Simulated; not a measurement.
Reactions of AlH₃OS (`[OH][AlH][SH]`).

Gas-phase electronic energies from the program, PBE0-D4/def2-TZVP geometries. CCSD(T)/CBS is the MP2 limit (def2-TZVPP, def2-QZVPP) plus CCSD(T) − MP2 in def2-TZVPP, frozen cores. This one scheme is used for every species. Functionals use def2-TZVPP. B3LYP here is the variant with VWN-RPA as its local correlation; programs differ in this. Elements past krypton have def2 core potentials. For Br, Ge, Sn outer-core shells are correlated without core-valence functions, which leaves a few kJ/mol of doubt a bond. Scalar relativity is left out up to krypton. One conformer a species, not always the lowest.

| reaction | ωB97X-V (kcal/mol) | HF/CBS(def2) (kcal/mol) | PBE-D4 (kcal/mol) | B3LYP-D4 (kcal/mol) |
| --- | --- | --- | --- | --- |
| `[OH][AlH][SH]` + HBr → `[SH][AlH][Br]` + H₂O | -6.5 | -7.1 | -7.4 | -5.9 |
| `[OH][AlH][SH]` + `[OH][SnH2][AlH2]` → `[OH][AlH][AlH2]` + `[OH][SnH2][SH]` | 19.4 | 19.3 | 19.1 | 20.3 |
| `[OH][AlH][SH]` + `FC[CH](F)[GeH3]` → `[OH][Al]([SH])[CH2]F` + `F[CH2][GeH3]` | 2.4 | 2.4 | 0.9 | 0.8 |
| `[OH][AlH][SH]` + H–F → `[F][AlH][SH]` + H₂O | -12.0 | -13.3 | -11.5 | -11.9 |
| `[OH][AlH][SH]` + `CCOC=O` → `C[CH2][Al]([OH])[SH]` + `O=CO` | -13.0 | -10.7 | -15.1 | -13.9 |
| `[OH][AlH][SH]` + `C=C(F)S[SiH3]` → `C=[C](F)[AlH][OH]` + `[SiH3]SS` | 26.1 | 25.6 | 25.3 | 24.6 |
| `[OH][AlH][SH]` + CH₃NH₂ → `C[NH][AlH][OH]` + H₂S | 5.9 | 6.3 | 6.9 | 5.1 |

Problem. Give the CCSD(T)/CBS values in the same order. (An estimate is asked.)

Solution. Computed: -7.8, 20.2, 2.2, -11.9, -14.5, 25.9, 5.9 kcal/mol.

Largest T1 diagnostic: 0.016, for `O=CO`.

Wall-clock times of runs on species here (2 to 12 atoms): PBE-D4/def2-TZVPP single point (21 runs), 0.2 to 3.7 s each on 2 to 4 threads, plus one NVIDIA H100 GPU for one of the runs; PBE0-D4/def2-TZVP vibrational analysis (18 runs), 0.8 s to 2.1 min each on 2 to 4 threads, plus one NVIDIA H100 GPU for one of the runs. They ran on various AMD EPYC, Arm Neoverse and Intel Xeon processors (where recorded). Some hosts and some GPUs were shared, and the program was a development build.
